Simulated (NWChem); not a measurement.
```csv
,SMILES,formula,geometry optimised at
A,[SH][Sn][Cl],"SnHSCl, singlet",PBE-D3(BJ)/def2-SVP
B,[SiH](N)(N)O,SiN2H6O,PBE0/def2-SVP
C,C[Te]O,CH4OTe,PBE0/def2-SVP
D,FB(Cl)[SeH],BHSeClF,PBE0/def2-SVP
```

Q: Rank by vertical ionisation energy (ΔSCF), lowest first, as NWChem gives it at BHandHLYP/def2-SVPD; def2 core potentials past Kr. Flexible species stand in one conformer each, which need not be the lowest.

A: C (8.27 eV), A (9.54 eV), B (9.79 eV), D (10.15 eV)
